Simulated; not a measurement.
`C[Se]B(F)F` + CH₃SH → `CSB(F)F` + `C[SeH]` at 400 K and 1 bar (ligand exchange at a B–Se bond).

Program: an electronic-structure code. Geometries: PBE0-D4/def2-TZVP. ΔE: electronic, gas phase. CCSD(T)/CBS is the MP2 limit (def2-TZVPP, def2-QZVPP) plus CCSD(T) − MP2 in def2-TZVPP, frozen cores. This one scheme is used for every species. For Se outer-core shells are correlated without core-valence functions, which leaves a few kJ/mol of doubt a bond. Scalar relativity is left out up to krypton. Each species was taken in one conformer, which may not be the lowest.

```
     species  CCSD(T)/CBS energy (Eh)  H − E (kJ/mol)  S (J/(mol·K))
`C[Se]B(F)F`              -2665.08866           154.8          374.6
       CH₃SH               -438.22835           138.7          269.4
   `CSB(F)F`               -662.16308           156.7          358.9
    `C[SeH]`              -2441.15625           135.4          284.5
```

H − E and S are ideal-gas, rigid-rotor, harmonic terms from PBE0-D4/def2-TZVP, for one conformer and one mirror image of each species. 1 Eh = 2625.50 kJ/mol, R = 8.31446 J/(mol·K).

Problem. By hand: ΔE, ΔH, ΔS and ΔG.

Solution. ΔE = (-662.16308) + (-2441.15625) − (-2665.08866) − (-438.22835) = -0.00232 Eh = -6.1 kJ/mol. Δ(H − E) = 156.7 + 135.4 − 154.8 − 138.7 = -1.4, so ΔH = -7.5 kJ/mol. ΔS = 358.9 + 284.5 − 374.6 − 269.4 = -0.6 J/(mol·K). ΔG = -7.5 − 400 × (-0.6)/1000 = -7.3 kJ/mol.

Problem. By hand: the equilibrium constant, and the temperature at which ΔG would vanish if ΔH and ΔS stayed fixed.

Solution. log₁₀ K = −ΔG/(RT ln 10) = 1.0. ΔG = 0 at ΔH/ΔS = 12500 K, far beyond where these terms or the molecules hold.

The number of gas molecules stays the same, so ΔS is small and ΔH decides. A doubt of 5 kJ/mol in ΔE shifts log₁₀ K by 0.7 here. Other conformers and mirror images would add mixing entropy, several J/(mol·K) or more a flexible species. These are equilibria of isolated gas molecules and say nothing of rates. Largest T1 diagnostic: 0.012 (customary marks: 0.02 for closed shells, 0.045 for open ones).

Wall times of runs on species here (6 to 8 atoms): PBE0-D4/def2-TZVPP single point (4 runs), 0.35 to 3.3 s each on 2 to 4 threads; CCSD(T)/def2-TZVPP single point (4 runs), 1.4 s to 2.2 min each on 2 to 4 threads, plus one NVIDIA H100 GPU for one of the runs; CCSD(T)/def2-QZVPP single point, 14 s on 4 threads; PBE0-D4/def2-TZVP vibrational analysis (4 runs), 7.5 s to 1.8 min each on 2 to 4 threads, plus one NVIDIA H100 GPU for one of the runs. They ran on various AMD EPYC, Arm Neoverse and Intel Xeon processors (where recorded). Some hosts and some GPUs were shared with other jobs. The program was a development build.
